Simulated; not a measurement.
Someone meant to run the program with MP2/STO-3G on CH₂Cl₂, charge +1, doublet, at a GFN2-xTB geometry (a state made from the parent by changing its charge; the spin is typed, not shown lowest).

Input for the program:
Input:
```yaml
crystal:
  periodic: [false, false, false]
  atoms:
    - {symbol: Cl, position_ang: [-1.48131343, 0.22251742, -0.01946418]}
    - {symbol: C, position_ang: [-0.00650185, -0.72482176, 0.05476107]}
    - {symbol: Cl, position_ang: [1.48507175, 0.19645772, -0.01218985]}
    - {symbol: H, position_ang: [-0.01401971, -1.32008177, 0.98798606]}
    - {symbol: H, position_ang: [-0.01086066, -1.45356506, -0.77843402]}
basis:
  gaussian:
  orbitals: STO-3G
total_charge: 1
magnetization: {spin_polarized: true, initial_magnetization: 1}
correlation: {method: mp2}
```

The log (banner, timings and long lists left out):

```
Error: YAML parse error: error: line 10 column 11: `gaussian:` is empty; name the basis at `orbitals`, or remove the key
  --> <input>:10:11
   |
 8 |     - {symbol: H, position_ang: [-0.01086066, -1.45356506, -0.77843402]}
 9 | basis:
10 |   gaussian:
   |           ^ `gaussian:` is empty; name the basis at `orbitals`, or remove the key
11 |   orbitals: STO-3G
12 | total_charge: 1
   |
```

**Question.** Diagnose this run.

**Answer.** The block under gaussian lost its indent. The program stops before any SCF cycle: `Error: YAML parse error: error: line 10 column 11: 'gaussian:' is empty; name the basis at 'orbitals', or remove the key`. Mend: indent orbitals under gaussian.
```diff
   gaussian:
-  orbitals: STO-3G
+    orbitals: STO-3G
 total_charge: 1
```
The mended run converges to -947.40724 Eh.
